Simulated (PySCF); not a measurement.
## Relativistic effects on the NMR shieldings of InH2(CN) ([H][In]([H])[C]#N, CH2InN)

Geometry:
```csv
atom,x (Å),y (Å),z (Å)
In1,0.412,0.682,-0.001
H2,2.117,0.524,0.060
H3,-0.591,2.069,-0.043
C4,-0.644,-1.188,-0.032
N5,-1.219,-2.198,-0.047
```

[PySCF integrals, density fitting: GIAO shieldings; PBE0/pcJ-1 (dyall-v2z on In), isolated molecule, Gaussian nuclear model, structure from PBE0-D3(BJ)/def2-SVP]

Equivalent atoms are averaged.

Isotropic shieldings, Schrödinger Hamiltonian:
| atoms | σ (ppm) |
| --- | --- |
| In1 | 2750 |
| N5 | -118.9 |
| C4 | 52.4 |
| H2/H3 | 25.93 |

(1) Give the shieldings of the two-component calculation and the changes.

(2) How much does spin–orbit coupling lower the total energy, and what happens to the HOMO–LUMO gap?

Answers

(1) 
```tsv
atoms	place against the nearest atom past Zn	scalar change	spin change	σ, full (ppm)
In1	itself	-32	+813	3531
N5	2 bonds away	+5.2	+0.8	-112.9
C4	bonded	+0.2	-10.4	42.1
H2/H3	bonded	-0.61	-4.85	20.47
```

Scalar change: spin-free X2C less non-relativistic. Spin change: spin–orbit X2C less spin-free X2C; at a heavy nucleus it also holds the spin-dependent field terms, which shield all compounds of the element alike (a few ppm at F already). Among H and C the largest spin change is at C4 (bonded): deshielded by 10.4 ppm, so its chemical shift rises against a spin-free estimate.

(2) With screened-nuclear spin–orbit coupling the energy falls by 19.9 eV, nearly all of it in the cores of the heavy atoms; the gap stays at 6.38 eV.

Timing: 3 timed runs behind this (PBE0/pcJ-1 In:dyall-v2z NMR shielding; inputs of 5 atoms) took 20 to 72 s of wall time each, on one thread of Arm Neoverse V2. The hosts were shared with other jobs.
